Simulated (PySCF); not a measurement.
B(H)3(MeCN) (C2H6BN), SMILES B.C(C)#N (of its parts, which are bonded in the computed structure), neutral, multiplicity 1.

The structure is a stationary point at ωB97X-D3(BJ)/def2-SVP.

Level of theory: PBE0/def2-TZVP in PySCF.

Symmetry labels are those of the subgroup Cs that the program uses (full group C3v).

Computed valence orbital energies around the gap with their symmetry:
| orbital | symmetry | energy (eV) |
|---|---|---|
| HOMO−7 | A' | -14.95 |
| HOMO−6 | A" | -13.98 |
| HOMO−5 | A' | -13.98 |
| HOMO−4 | A" | -11.41 |
| HOMO−3 | A' | -11.41 |
| HOMO−2 | A' | -10.66 |
| HOMO−1 | A' | -7.69 |
| HOMO | A" | -7.69 |
| LUMO | A" | -0.37 |
| LUMO+1 | A' | -0.37 |
| LUMO+2 | A' | 0.23 |
| LUMO+3 | A' | 2.27 |
